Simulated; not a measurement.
A geometry optimisation was started from the structure below. C2H5ClSi2 (intended: SMILES [SiH3][SiH2]C#CCl), torsions set: H6-Si1-Si2-C3 = -120 deg.

```xyz
10

Si    -1.5520     0.7388     0.4614
Si     0.6729     0.6670     0.2894
C      1.1600    -0.8876    -0.5105
C      1.4815    -1.9202    -1.0418
Cl     1.9419    -3.4009    -1.8035
H     -2.0597     1.9084    -0.2709
H     -2.1248    -0.4872    -0.1137
H     -1.9301     0.8421     1.8786
H      1.2711     0.7372     1.6307
H      1.1392     1.8025    -0.5199
```
Charge 0, spin multiplicity 1.

Describe the outcome of relaxing it with PBE/def2-TZVP, restricted.

After 7 energy evaluations the energy has fallen by 6.66 kcal/mol and the intended bonds are there. The end point (Cs): first-order saddle, 101i cm⁻¹. The set torsions now read -120°. The lowest imaginary mode moves mainly H6, H8, H7. The symmetry of the start probably held the run here.
Followed downhill from there, the structure relaxes by a further 1.04 kcal/mol and now the bonds are those of the previous point (now against before: another conformation, C–Si–Si–H torsions 60/180° against 0/120°). The end point (Cs): minimum. The set torsions now read -180°.

Final geometry:
```xyz
10

Si    -1.6144     0.7419     0.4555
Si     0.7092     0.7330     0.0882
C      1.2397    -0.9248    -0.4538
C      1.5491    -2.0522    -0.8143
Cl     1.9734    -3.5512    -1.2955
H     -2.0529     2.1029     0.9004
H     -2.3384     0.3903    -0.8054
H     -1.9740    -0.2507     1.5154
H      1.4348     1.0922     1.3471
H      1.0717     1.7323    -0.9654
```

Bonds are judged by distance (1.2 times the sum of covalent radii, 1.32 for bridging hydrogen, 1.5 where pieces are held stiffly; atoms across a flat four-ring of two O, N, S or halogen bridges, and doubly bridged s-block atoms, are not joined).
